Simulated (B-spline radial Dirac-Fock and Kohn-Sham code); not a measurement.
How the binding energies of Pu⁸⁰⁺ add up

System: the Pu⁸⁰⁺ ion, configuration [Ne] 3s2 3p2; nuclear rms radius 5.8948 fm (A = 244).

These are calculated numbers from an atomic code on a B-spline grid; the model is Dirac-Fock ΔSCF + Breit + QED. The model has no electron correlation. Energies are counted from the vacuum level.

All terms are in eV, carry their sign (relaxation lowers the binding energy) and add up to the binding energy; ⟨r⟩ is the mean radius of the orbital in the initial state.

```
subshell  −ε (Koopmans)  relaxation    Gaunt  retardation      QED  binding energy  ⟨r⟩ (bohr)
       K       130515.4      -35.13  -556.10        50.11  -277.68        129696.6       0.013
      L1        30735.2       -6.11   -66.93         4.79   -47.98         30618.9       0.054
      L2        29979.4       -9.44  -111.78         8.76    -4.84         29862.1       0.044
      L3        25609.6       -6.14   -67.35        16.08    -6.95         25545.3       0.054
      M1        12358.6       -0.59   -17.63         1.92   -13.06         12329.2       0.133
    M2,3        11318.8       -0.60   -21.09         4.39    -2.28         11299.3       0.139
```

For the deepest level, K (1s), the Breit terms make up -0.390 % of the binding energy, QED -0.214 % and orbital relaxation -0.027 %.

Spin-orbit splittings: 2p 4316.8 eV.

Going to the tabulated ground configuration of the next ion removes an electron from M2,3 (3p), computed at 11299.3 eV. NIST lists 12060 ± 150 eV as the ionisation energy of this species (theoretical), +760.74 eV from the computed value. Where a p, d or f shell is open in either ion the computed value averages over both j values and all terms, while the table refers to the lowest levels; that difference holds spin-orbit splitting (largest in heavy or highly charged ions), term energies where several electrons share open shells, and correlation, and it can reach 10 % or more.
